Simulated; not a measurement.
Two structures of CH₇BN₂, singlet, reached by relaxing down either side of one saddle point (PBE0-D4/def2-TZVP). Energies are electronic, without zero-point energy. Basis: def2-TZVPP and def2-QZVPP; cores frozen in the correlated methods. Extrapolation: Hartree–Fock as exp(−7.88 √X), correlation as X^−2.97. First:

```xyz
11
angstrom
B 0.1621 -0.0814 0.0988
N 1.4632 0.4114 -0.1634
N -0.0217 -1.2099 0.9338
H 0.7260 -1.7243 1.3639
C -1.0917 0.6155 -0.5678
H 2.3071 0.0022 0.1958
H 1.6223 1.2099 -0.7488
H -0.9316 -1.5786 1.1384
H -1.9955 0.5216 0.0400
H -1.3108 0.1531 -1.5364
H -0.9296 1.6804 -0.7543
```

Second:

```
11
angstrom
B -0.1755 -0.2971 0.3027
N 1.4237 0.0338 0.0970
N -0.2595 -1.2082 1.2735
H 1.8228 -0.5877 0.8012
C -1.0931 0.5364 -0.6784
H 1.7863 -0.2053 -0.8214
H 1.6817 0.9956 0.2978
H -1.1892 -1.5219 1.5235
H -2.1470 0.3002 -0.5219
H -0.8700 0.3353 -1.7335
H -0.9803 1.6188 -0.5404
```

Task: Which bonds change from the first to the second?

Result: CH₇BN₂ ([CH3][B]([NH2])[NH2]) → CH₄BN ([CH3][B][NH]) + NH₃ (still joined by a long B–N bond); bonds formed: N2–H4; bonds broken: N3–H4; bonds weakened to dative contacts: B1–N2.

Task: Give the saddle point's structure and its height above each. (Judge from chemistry; the value comes from the calculation.)

Result: The calculation gives: 2.564 eV above the first and 0.533 eV above the second (CCSD(T) at an estimated basis limit (MP2 extrapolated from triple and quadruple zeta, plus CCSD(T) − MP2 in triple zeta)).
B1  (-0.111, -0.177, 0.179)
N2  (1.457, 0.051, 0.083)
N3  (-0.086, -1.104, 1.175)
H4  (1.248, -0.789, 0.963)
C5  (-1.152, 0.573, -0.723)
H6  (1.925, -0.249, -0.764)
H7  (1.818, 0.956, 0.362)
H8  (-0.866, -1.575, 1.605)
H9  (-2.178, 0.281, -0.493)
H10  (-0.977, 0.372, -1.786)
H11  (-1.079, 1.659, -0.602)
(Å)

T1 diagnostic: at most 0.014.

Labels in which every atom is bracketed show which atoms are joined, not bond orders.

For scale, one of the runs: CCSD(T)/def2-TZVPP, 222 basis functions, launched by `dft run in.yaml --threads 4 --pin off --events-out ev --progress --plain --max-ram 9574MiB`. Hardware: 4 CPU threads of an Intel Xeon, shared host. Wall time 74 s; peak host memory 3.7 GiB.
